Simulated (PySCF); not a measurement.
# Structure and norm of the vector part βᵢ = ⅓ Σⱼ (βᵢⱼⱼ + βⱼᵢⱼ + βⱼⱼᵢ) of the static first hyperpolarisability

Method used: quadratic response CAM-B3LYP/def2-TZVPD first hyperpolarisability, Taylor convention, gas phase (PySCF 2.14.0). Geometry: PBE0-D3(BJ)/def2-SVP.

Each molecule in one low-energy conformer.

The calculation is non-relativistic, which matters for the atoms heavier than Zn.

(1) How does the norm of the vector part βᵢ = ⅓ Σⱼ (βᵢⱼⱼ + βⱼᵢⱼ + βⱼⱼᵢ) of the static first hyperpolarisability change along this series?
- Clc1cccnc1 (H on C replaced by Cl)
- Fc1cccnc1 (H on C replaced by F)
- Cc1cccnc1 (H on C replaced by CH3)
- Brc1cccnc1 (H on C replaced by Br)

Answers

(1) 
```
  molecule  static β vector norm (au)  static β HRS (au)  S1 (eV)
Clc1cccnc1                        105                 42     5.02
 Fc1cccnc1                        171                 65     5.03
 Cc1cccnc1                         59                 24     5.01
Brc1cccnc1                         47                 29     5.01
```
The norm of the vector part βᵢ = ⅓ Σⱼ (βᵢⱼⱼ + βⱼᵢⱼ + βⱼⱼᵢ) of the static first hyperpolarisability is lowest for Brc1cccnc1 and highest for Fc1cccnc1.

Cost: 4 timed runs behind this (inputs of 11 to 14 atoms) needed 64 to 83 s of wall time each, on one thread of Arm Neoverse V1 or Intel Xeon Platinum 8259CL. The hosts were shared, so the times are rough.
